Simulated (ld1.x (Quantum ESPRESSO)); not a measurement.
# Pseudopotential generation for iridium (Ir): PAW, Wu–Cohen, scalar-relativistic.

ld1.x (Quantum ESPRESSO) 7.5 was run on this input:

```
&input
   title='Ir', zed=77., rel=1, dft='WC', iswitch=3,
   config='[Xe] 4f14 5d7 6s1.5 6p0.5',
   nld=4, rlderiv=2.00, eminld=-9.0, emaxld=5.0, deld=0.04
 /
 &inputp
   pseudotype=3, lpaw=.true., tm=.true., lloc=-1, rcloc=0.55,
   nlcc=.true., new_core_ps=.true., rcore=0.45,
   which_augfun='BESSEL', rmatch_augfun=0.55,
   file_pseudopw='Ir.UPF', file_wfcaegen='ae.wfc', file_wfcncgen='nc.wfc', file_beta='beta', file_chi='chi', file_wfcusgen='us.wfc'
 /
8
5S  1  0   2.00   0.00  1.25  1.60  0.0
6S  2  0   1.50   0.00  1.25  1.60  0.0
5P  2  1   6.00   0.00  1.50  1.80  0.0
6P  3  1   0.50   0.00  1.50  1.80  0.0
5D  3  2   7.00   0.00  1.35  1.85  0.0
5D  3  2   0.00   1.00  1.35  1.85  0.0
4F  4  3  14.00   0.00  0.50  0.60  0.0
4F  4  3   0.00  -3.55  0.50  0.60  0.0
 &test
   configts(1)='4f14 5s2 5p6 5d7 6s1.5 6p0.5'
 /
```

Command:

```bash
ld1.x < Ir.in > Ir.out
```

Resulting log (shortened: banner, matrices, multipoles, cross overlaps and the repeated all-electron block are left out):

```
Program LD1 v.7.5
     --------------------------- All-electron run ----------------------------

     Ir
     scalar relativistic calculation

     atomic number is 77.00
     dft =WC   lsd =0 sic =0 latt =0  beta=0.20 tr2=1.0E-14
     Exchange-correlation= WC
                           (   1   4  11   4   0   0   0)
     mesh =1277 r(mesh) = 100.10249 a.u. xmin = -7.00 dx = 0.01250
     1 Ry =  13.60569312 eV, c = 137.03599908

     n l     nl                  e(Ry)          e(Ha)          e(eV)
     1 0     1S 1( 2.00)     -5595.6901     -2797.8451    -76133.2426
     2 0     2S 1( 2.00)      -978.9127      -489.4563    -13318.7855
     2 1     2P 1( 6.00)      -850.4356      -425.2178    -11570.7660
     3 0     3S 1( 2.00)      -229.0057      -114.5028     -3115.7807
     3 1     3P 1( 6.00)      -191.4443       -95.7222     -2604.7329
     4 0     4S 1( 2.00)       -48.8986       -24.4493      -665.2990
     4 1     4P 1( 6.00)       -36.5803       -18.2901      -497.7001
     3 2     3D 1(10.00)      -150.0998       -75.0499     -2042.2125
     5 0     5S 1( 2.00)        -7.2788        -3.6394       -99.0330
     5 1     5P 1( 6.00)        -4.0951        -2.0475       -55.7161
     4 2     4D 1(10.00)       -21.4560       -10.7280      -291.9236
     4 3     4F 1(14.00)        -4.6469        -2.3234       -63.2238
     5 2     5D 1( 7.00)        -0.5956        -0.2978        -8.1031
     6 0     6S 1( 1.50)        -0.5207        -0.2603        -7.0840
     6 1     6P 1( 0.50)        -0.1211        -0.0605        -1.6471

     final scf error:  9.5E-15 reached in  26 iterations

     Etot =  -35652.495534 Ry,  -17826.247767 Ha, -485076.913306 eV

     Ekin =   39646.717969 Ry,   19823.358985 Ha,  539421.078024 eV
     Encl =  -88476.992238 Ry,  -44238.496119 Ha,-1203790.804837 eV
     Eh   =   13867.356410 Ry,    6933.678205 Ha,  188674.995740 eV
     Exc  =    -689.577675 Ry,    -344.788838 Ha,   -9382.182234 eV

     normalization and overlap integrals

     s(1S/1S) =  1.000000  <r> =   0.0174  <r2> =    0.0004  r(max) =   0.0108
     s(2S/2S) =  1.000000  <r> =   0.0736  <r2> =    0.0064  r(max) =   0.0620
     s(2P/2P) =  1.000000  <r> =   0.0662  <r2> =    0.0054  r(max) =   0.0514
     s(3S/3S) =  1.000000  <r> =   0.1905  <r2> =    0.0415  r(max) =   0.1749
     s(3P/3P) =  1.000000  <r> =   0.1913  <r2> =    0.0424  r(max) =   0.1749
     s(4S/4S) =  1.000000  <r> =   0.4233  <r2> =    0.2023  r(max) =   0.3990
     s(4P/4P) =  1.000000  <r> =   0.4506  <r2> =    0.2308  r(max) =   0.4195
     s(3D/3D) =  1.000000  <r> =   0.1733  <r2> =    0.0352  r(max) =   0.1414
     s(5S/5S) =  1.000000  <r> =   0.9773  <r2> =    1.0722  r(max) =   0.8880
     s(5P/5P) =  1.000000  <r> =   1.1334  <r2> =    1.4546  r(max) =   1.0062
     s(4D/4D) =  1.000000  <r> =   0.4785  <r2> =    0.2648  r(max) =   0.4247
     s(4F/4F) =  1.000000  <r> =   0.5352  <r2> =    0.3511  r(max) =   0.3940
     s(5D/5D) =  1.000000  <r> =   1.7069  <r2> =    3.4977  r(max) =   1.2920
     s(6S/6S) =  1.000000  <r> =   2.8394  <r2> =    9.2155  r(max) =   2.3838
     s(6P/6P) =  1.000000  <r> =   4.4520  <r2> =   23.7049  r(max) =   3.3407

     ------------------------ End of All-electron run ------------------------

     --------------------- Generating PAW atomic setup --------------------

      Generating local potential from pseudized AE potential:
      Matching radius rcloc =   0.5500

      Local pseudo, rcloc= 0.552 Estimated cut-off energy=    80.31 Ry

      Computing core charge for nlcc:

       r > 0.45 : true rho core
      Core charge pseudized with two Bessel functions
      Integrated core pseudo-charge :  23.16
      Wfc-us  5S rcutus= 1.618  Estimated cut-off energy=    21.41 Ry
      Wfc-us  6S rcutus= 1.618  Estimated cut-off energy=    43.19 Ry
      Wfc-us  5P rcutus= 1.788  Estimated cut-off energy=    26.86 Ry
      Wfc-us  6P rcutus= 1.788  Estimated cut-off energy=    49.48 Ry
      Wfc-us  5D rcutus= 1.833  Estimated cut-off energy=    34.30 Ry
      Wfc-us  5D rcutus= 1.833  Estimated cut-off energy=    43.68 Ry
      Wfc-us  4F rcutus= 0.595  Estimated cut-off energy=   441.94 Ry
      Wfc-us  4F rcutus= 0.595  Estimated cut-off energy=   446.47 Ry

     Required augmentation: BESSEL   radius:    0.550000
     Suggested rho cutoff for augmentation: 506.97 Ry

     Estimated PAW energy =-1573.641367 Ryd

     ------------------- End of pseudopotential generation -------------------

     Computing logarithmic derivative in   1.98867
     Computing logarithmic derivative in   1.98867
     Computing the partial wave expansion
     R is outside the sphere for l=    0 j= 0.00
     R is outside the sphere for l=    0 j= 0.00
     R is outside the sphere for l=    1 j= 0.00
     R is outside the sphere for l=    1 j= 0.00
     R is outside the sphere for l=    2 j= 0.00
     R is outside the sphere for l=    2 j= 0.00
     R is outside the sphere for l=    3 j= 0.00
     R is outside the sphere for l=    3 j= 0.00

     ---------------------- Testing the pseudopotential ----------------------

     Ir
     scalar relativistic calculation

     atomic number is 77.00   valence charge is 31.00
     dft = SLA  PW   WCX  PBC   lsd =0 sic =0 latt =0  beta=0.20 tr2=1.0E-14
     mesh =1277 r(mesh) = 100.10249 xmin = -7.00 dx = 0.01250

     n l     nl             e AE (Ry)        e PS (Ry)    De AE-PS (Ry)
     4 3     4F   1(14.00)       -4.64687       -4.64664       -0.00023
     1 0     5S   1( 2.00)       -7.27879       -7.27887        0.00007
     2 1     5P   1( 6.00)       -4.09506       -4.09507        0.00001
     3 2     5D   1( 7.00)       -0.59557       -0.59556       -0.00001
     2 0     6S   1( 1.50)       -0.52066       -0.52068        0.00002
     3 1     6P   1( 0.50)       -0.12106       -0.12105       -0.00001

     eps = 2.1E-15  iter = 22

     Etot =  -35652.495534 Ry,  -17826.247767 Ha, -485076.913306 eV
     Etotps = -1573.639452 Ry,    -786.819726 Ha,  -21410.455466 eV

     Ekin =    1617.664703 Ry,     808.832351 Ha,   22009.449523 eV
     Encl =   -3395.659368 Ry,   -1697.829684 Ha,  -46200.299316 eV
     Ehrt =     893.933042 Ry,     446.966521 Ha,   12162.578642 eV
     Ecxc =    -689.577828 Ry,    -344.788914 Ha,   -9382.184315 eV
     (Ecc =    -102.393072 Ry,     -51.196536 Ha,   -1393.128710 eV)

     ---------------------- End of pseudopotential test ----------------------
```

The ghost test of this file was not conclusive. Its overlap operator is not positive definite in a basis up to 400 Ry (lowest eigenvalue s -0.04, p -0.54, d -1.90), so the file is unfit for use: the generalised eigenproblem breaks down once the basis is large enough, and its test numbers describe a broken file.

Generation and configuration tests took about 6.1 s on one core of a shared server CPU.

Transferability test of the new file with ld1.x, input:

```
&input
   title='Ir', zed=77., rel=1, dft='WC', iswitch=2,
   config='[Xe] 4f14 5d7 6s1.5 6p0.5'
 /
 &test
   file_pseudo='Ir.UPF', nconf=8,
   configts(1)='4f14 5s2 5p6 5d7 6s1.5 6p0.5',
   configts(2)='4f14 5s2 5p6 5d7 6s2 6p0',
   configts(3)='4f14 5s2 5p6 5d7 6s1 6p0',
   configts(4)='4f14 5s2 5p6 5d7 6s0 6p0',
   configts(5)='4f14 5s2 5p6 5d6 6s2 6p0',
   configts(6)='4f14 5s2 5p6 5d7 6s1 6p1',
   configts(7)='4f14 5s2 5p6 5d8 6s0 6p0',
   configts(8)='4f14 5s2 5p6 5d7.5 6s1.5 6p0'
 /
```

```bash
ld1.x < Ir.test.in > Ir.test.out
```

Pseudopotential blocks of its output, shortened (energy terms left out):

```
     ---------------------- Testing the pseudopotential ----------------------

     n l     nl             e AE (Ry)        e PS (Ry)    De AE-PS (Ry)
     4 3     4F   1(14.00)       -4.64687       -4.64664       -0.00023
     1 0     5S   1( 2.00)       -7.27879       -7.27887        0.00007
     2 1     5P   1( 6.00)       -4.09506       -4.09507        0.00001
     3 2     5D   1( 7.00)       -0.59557       -0.59556       -0.00001
     2 0     6S   1( 1.50)       -0.52066       -0.52068        0.00002
     3 1     6P   1( 0.50)       -0.12106       -0.12105       -0.00001

     eps = 1.8E-15  iter = 22

     Etot =  -35652.495534 Ry,  -17826.247767 Ha, -485076.913306 eV
     Etotps = -1573.639452 Ry,    -786.819726 Ha,  -21410.455466 eV

     ---------------------- End of pseudopotential test ----------------------

          ---------------------- Testing the pseudopotential ----------------------

     n l     nl             e AE (Ry)        e PS (Ry)    De AE-PS (Ry)
     4 3     4F   1(14.00)       -4.57423       -4.57119       -0.00305
     1 0     5S   1( 2.00)       -7.20569       -7.20474       -0.00095
     2 1     5P   1( 6.00)       -4.02155       -4.01983       -0.00172
     3 2     5D   1( 7.00)       -0.52685       -0.52655       -0.00030
     2 0     6S   1( 2.00)       -0.46936       -0.46944        0.00008
     3 1     6P   1( 0.00)       -0.08543       -0.08588        0.00045

     eps = 2.8E-15  iter = 27

     Etot =  -35652.691185 Ry,  -17826.345593 Ha, -485079.575278 eV
     Etotps = -1573.835399 Ry,    -786.917700 Ha,  -21413.121469 eV
     dEtot_ae =      -0.195651 Ry
     dEtot_ps =      -0.195948 Ry,   Delta E=       0.000296 Ry

     ---------------------- End of pseudopotential test ----------------------

          ---------------------- Testing the pseudopotential ----------------------

     n l     nl             e AE (Ry)        e PS (Ry)    De AE-PS (Ry)
     4 3     4F   1(14.00)       -5.18564       -5.16454       -0.02110  !
     1 0     5S   1( 2.00)       -7.81857       -7.81564       -0.00293
     2 1     5P   1( 6.00)       -4.63660       -4.62977       -0.00683  !
     3 2     5D   1( 7.00)       -1.12956       -1.12774       -0.00182
     2 0     6S   1( 1.00)       -1.00179       -1.00320        0.00141
     3 1     6P   1( 0.00)       -0.52557       -0.52849        0.00292

     eps = 5.1E-15  iter = 32

     Etot =  -35651.960359 Ry,  -17825.980180 Ha, -485069.631881 eV
     Etotps = -1573.104040 Ry,    -786.552020 Ha,  -21403.170823 eV
     dEtot_ae =       0.535175 Ry
     dEtot_ps =       0.535411 Ry,   Delta E=      -0.000236 Ry

     ---------------------- End of pseudopotential test ----------------------

          ---------------------- Testing the pseudopotential ----------------------

     n l     nl             e AE (Ry)        e PS (Ry)    De AE-PS (Ry)
     4 3     4F   1(14.00)       -5.87351       -5.82921       -0.04431  !
     1 0     5S   1( 2.00)       -8.50659       -8.50006       -0.00653  !
     2 1     5P   1( 6.00)       -5.32561       -5.31243       -0.01318  !
     3 2     5D   1( 7.00)       -1.79687       -1.79297       -0.00390
     2 0     6S   1( 0.00)       -1.57894       -1.58238        0.00345
     3 1     6P   1( 0.00)       -1.02503       -1.03274        0.00771  !

     eps = 1.8E-16  iter = 35

     Etot =  -35650.673613 Ry,  -17825.336807 Ha, -485052.124813 eV
     Etotps = -1571.814909 Ry,    -785.907455 Ha,  -21385.631299 eV
     dEtot_ae =       1.821921 Ry
     dEtot_ps =       1.824543 Ry,   Delta E=      -0.002622 Ry

     ---------------------- End of pseudopotential test ----------------------

          ---------------------- Testing the pseudopotential ----------------------

     n l     nl             e AE (Ry)        e PS (Ry)    De AE-PS (Ry)
     4 3     4F   1(14.00)       -5.42785       -5.45839        0.03054  !
     1 0     5S   1( 2.00)       -8.04955       -8.05433        0.00478
     2 1     5P   1( 6.00)       -4.85218       -4.86215        0.00997  !
     3 2     5D   1( 6.00)       -1.29081       -1.29449        0.00368
     2 0     6S   1( 2.00)       -1.08241       -1.08092       -0.00149
     3 1     6P   1( 0.00)       -0.57436       -0.57077       -0.00359

     eps = 2.4E-15  iter = 32

     Etot =  -35651.792793 Ry,  -17825.896397 Ha, -485067.352031 eV
     Etotps = -1572.934557 Ry,    -786.467278 Ha,  -21400.864879 eV
     dEtot_ae =       0.702741 Ry
     dEtot_ps =       0.704895 Ry,   Delta E=      -0.002154 Ry

     ---------------------- End of pseudopotential test ----------------------

          ---------------------- Testing the pseudopotential ----------------------

     n l     nl             e AE (Ry)        e PS (Ry)    De AE-PS (Ry)
     4 3     4F   1(14.00)       -4.71250       -4.71735        0.00485
     1 0     5S   1( 2.00)       -7.34484       -7.34683        0.00200
     2 1     5P   1( 6.00)       -4.16137       -4.16446        0.00309
     3 2     5D   1( 7.00)       -0.65672       -0.65781        0.00109
     2 0     6S   1( 1.00)       -0.56504       -0.56536        0.00032
     3 1     6P   1( 1.00)       -0.15222       -0.15184       -0.00038

     eps = 5.1E-16  iter = 28

     Etot =  -35652.292323 Ry,  -17826.146161 Ha, -485074.148477 eV
     Etotps = -1573.435597 Ry,    -786.717798 Ha,  -21407.681878 eV
     dEtot_ae =       0.203211 Ry
     dEtot_ps =       0.203855 Ry,   Delta E=      -0.000644 Ry

     ---------------------- End of pseudopotential test ----------------------

          ---------------------- Testing the pseudopotential ----------------------

     n l     nl             e AE (Ry)        e PS (Ry)    De AE-PS (Ry)
     4 3     4F   1(14.00)       -4.96166       -4.90006       -0.06161  !
     1 0     5S   1( 2.00)       -7.60271       -7.59551       -0.00720  !
     2 1     5P   1( 6.00)       -4.43409       -4.41687       -0.01722  !
     3 2     5D   1( 8.00)       -0.97819       -0.97537       -0.00282
     2 0     6S   1( 0.00)       -0.92225       -0.92774        0.00549  !
     3 1     6P   1( 0.00)       -0.47718       -0.48584        0.00866  !

     eps = 9.2E-15  iter = 39

     Etot =  -35652.051803 Ry,  -17826.025902 Ha, -485070.876039 eV
     Etotps = -1573.190593 Ry,    -786.595296 Ha,  -21404.348427 eV
     dEtot_ae =       0.443731 Ry
     dEtot_ps =       0.448859 Ry,   Delta E=      -0.005128 Ry

     ---------------------- End of pseudopotential test ----------------------

          ---------------------- Testing the pseudopotential ----------------------

     n l     nl             e AE (Ry)        e PS (Ry)    De AE-PS (Ry)
     4 3     4F   1(14.00)       -4.47400       -4.45186       -0.02214  !
     1 0     5S   1( 2.00)       -7.10915       -7.10614       -0.00301
     2 1     5P   1( 6.00)       -3.93109       -3.92385       -0.00725  !
     3 2     5D   1( 7.50)       -0.46138       -0.45991       -0.00148
     2 0     6S   1( 1.50)       -0.43974       -0.44104        0.00131
     3 1     6P   1( 0.00)       -0.07333       -0.07497        0.00164

     eps = 4.9E-15  iter = 32

     Etot =  -35652.710987 Ry,  -17826.355494 Ha, -485079.844697 eV
     Etotps = -1573.854832 Ry,    -786.927416 Ha,  -21413.385865 eV
     dEtot_ae =      -0.215453 Ry
     dEtot_ps =      -0.215380 Ry,   Delta E=      -0.000073 Ry

     ---------------------- End of pseudopotential test ----------------------
```
